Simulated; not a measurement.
Values are calculated unless marked as measured or tabulated.
Species: Bk2+. Configuration: [Rn] 5f7.5 7s1.5 (fractional occupations, a model configuration). Level of theory: scalar-relativistic Kohn-Sham, LDA (Slater exchange, Perdew-Wang correlation), spin-unpolarised, spherical densities, point nucleus (a radial shooting solver on a logarithmic mesh with Libxc functionals).

Normalised radial functions P(r) = r R(r), r in bohr:

r              5d       6s       6p
0.002892   0.0006   0.1354   0.0147
0.003367   0.0009   0.1407   0.0185
0.003951   0.0013   0.1443   0.0235
0.004637   0.0020   0.1451   0.0298
0.005398   0.0030   0.1425   0.0371
0.006334   0.0045   0.1351   0.0466
0.007374   0.0066   0.1227   0.0573
0.008654   0.0099   0.1031   0.0707
0.01007    0.0145   0.0775   0.0854
0.01182    0.0215   0.0429   0.1028
0.01376    0.0310   0.0030   0.1207
0.01615    0.0452  -0.0451   0.1398
0.0188     0.0640  -0.0937   0.1569
0.02206    0.0910  -0.1436   0.1712
0.02569    0.1252  -0.1838   0.1783
0.03014    0.1717  -0.2104   0.1750
0.03537    0.2297  -0.2119   0.1564
0.04118    0.2948  -0.1828   0.1211
0.04833    0.3703  -0.1163   0.0638
0.05626    0.4416  -0.0217  -0.0077
0.06602    0.5036   0.0978  -0.0933
0.07686    0.5337   0.2076  -0.1713
0.09019    0.5143   0.2865  -0.2299
0.105      0.4287   0.2951  -0.2428
0.1232     0.2568   0.2128  -0.1944
0.1434     0.0218   0.0525  -0.0870
0.1683    -0.2694  -0.1616   0.0712
0.1975    -0.5445  -0.3466   0.2308
0.23      -0.7182  -0.4161   0.3281
0.2699    -0.7361  -0.3219   0.3211
0.3142    -0.5584  -0.0806   0.1915
0.3687    -0.1803   0.2501  -0.0447
0.4292     0.2908   0.5104  -0.2907
0.5037     0.7872   0.5954  -0.4699
0.5864     1.1445   0.4351  -0.4847
0.6881     1.3170   0.0505  -0.3077
0.8011     1.2741  -0.4012   0.0031
0.9401     1.0635  -0.8116   0.3844
1.094      0.7884  -1.0316   0.6972
1.284      0.5044  -1.0494   0.8956
1.507      0.2808  -0.8919   0.9319
1.755      0.1404  -0.6606   0.8369
2.059      0.0578  -0.4153   0.6542
2.397      0.0210  -0.2312   0.4583
2.813      0.0059  -0.1059   0.2762
3.275      0.0014  -0.0425   0.1492
3.843      0.0002  -0.0132   0.0665
4.474      0.0000  -0.0035   0.0260
5.25       0.0000  -0.0006   0.0078
6.112      0.0000  -0.0001   0.0020
7.172      0.0000  0.0000   0.0003
8.35       0.0000  0.0000   0.0000
9.798      0.0000  0.0000   0.0000

5d: eigenvalue -145.75 eV, 2 radial nodes at r = 0.145, 0.392 bohr, <r> = 0.787 bohr, 90 % of the charge inside 1.14 bohr. 6s: eigenvalue -76.911 eV, 5 radial nodes at r = 0.0139, 0.0580, 0.149, 0.327, 0.700 bohr, <r> = 1.30 bohr, 90 % of the charge inside 1.85 bohr. 6p: eigenvalue -44.565 eV, 4 radial nodes at r = 0.0554, 0.157, 0.359, 0.800 bohr, <r> = 1.62 bohr, 90 % of the charge inside 2.33 bohr.

Run time: the calculation behind this took 0.29 s on one thread (processor not recorded).
